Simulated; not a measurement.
Question: The mean radii <r> (bohr) of the occupied orbitals of an atom or ion are listed with their occupations. Method: scalar-relativistic Kohn-Sham, LB94 model potential, spin-polarised, spherical densities, finite nucleus; Fermi nuclear charge, rms radius of each element as measured or else 0.836 A^(1/3) + 0.57 fm; computed with a radial shooting solver on a logarithmic mesh with Libxc functionals.

| orbital | occ. | <r> |
|---|---|---|
| 1s up | 1 | 0.01455 |
| 1s down | 1 | 0.01455 |
| 2s up | 1 | 0.06111 |
| 2s down | 1 | 0.06111 |
| 2p up | 3 | 0.05630 |
| 2p down | 3 | 0.05630 |
| 3s up | 1 | 0.1576 |
| 3s down | 1 | 0.1576 |
| 3p up | 3 | 0.1608 |
| 3p down | 3 | 0.1608 |
| 3d up | 5 | 0.1460 |
| 3d down | 5 | 0.1460 |
| 4s up | 1 | 0.3442 |
| 4s down | 1 | 0.3442 |
| 4p up | 3 | 0.3689 |
| 4p down | 3 | 0.3689 |
| 4d up | 5 | 0.3841 |
| 4d down | 5 | 0.3841 |
| 4f up | 7 | 0.3865 |
| 4f down | 7 | 0.3865 |
| 5s up | 1 | 0.7288 |
| 5s down | 1 | 0.7288 |
| 5p up | 3 | 0.8232 |
| 5p down | 3 | 0.8232 |
| 5d down | 5 | 0.9900 |
| 5d up | 5 | 0.9901 |
| 6s down | 1 | 1.652 |
| 6s up | 1 | 1.646 |
| 6p down | 3 | 2.072 |
| 6p up | 3 | 2.045 |
| 7s up | 1 | 4.043 |

Name the element and its charge. Open shells, if any, are filled with parallel spins first.

Answer: Z = 88, radium, charge +1: Ra+ in [Rn] 7s1. The 1s radius gives Z: for a bare nucleus <r> = (2 gamma + 1)/(2Z) with gamma = sqrt(1 - (Z/c)^2), 0.01439 bohr for Z = 88, and screening makes it slightly larger (0.01455 here). The occupations add up to 87, and the charge is Z minus that.

Time and hardware: the run behind this took 13 s of wall time on one thread (processor not recorded).
